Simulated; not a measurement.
Exchange energies: the exact (Fock) value of the Kohn-Sham orbitals and density-functional approximations, in hartree. Species: Cm3+ [Rn] 5f7; Am [Rn] 5f7 7s2; N [He] 2s2 2p3; Ac3+ [Rn]. Calculated with a radial shooting solver on a logarithmic mesh with Libxc functionals: non-relativistic Kohn-Sham, PBE, spin-polarised, spherical densities, point nucleus. Every spin shell is full or empty, so the densities are truly spherical. Functionals are evaluated on that one density, not self-consistently.

| functional | Cm3+ | Am | N | Ac3+ |
|---|---|---|---|---|
| exact | -461.935 | -454.764 | -6.57138 | -407.933 |
| LDA | -445.71 | -438.79 | -5.8791 | -392.93 |
| B88 | -462.16 | -455.05 | -6.5734 | -408.00 |
| PBE | -460.35 | -453.28 | -6.5301 | -406.37 |
| revPBE | -460.70 | -453.61 | -6.5856 | -406.69 |
| PW91 | -462.07 | -454.98 | -6.5547 | -407.92 |
| WC | -459.24 | -452.17 | -6.4237 | -405.32 |
| AM05 | -446.49 | -439.55 | -6.0048 | -393.66 |
| G96 | -464.09 | -456.94 | -6.5740 | -409.67 |
| APBE | -462.86 | -455.76 | -6.6214 | -408.66 |
| TPSS | -459.72 | -452.66 | -6.6046 | -405.91 |
| MS2 | -458.78 | -451.73 | -6.6045 | -405.04 |
| Tao-Mo | -458.08 | -451.03 | -6.6003 | -404.37 |
| MVS | -462.09 | -454.95 | -6.5637 | -408.03 |

Timing: 4 timed runs behind this took 0.09 to 0.31 s of wall time each, on one thread (processor not recorded).
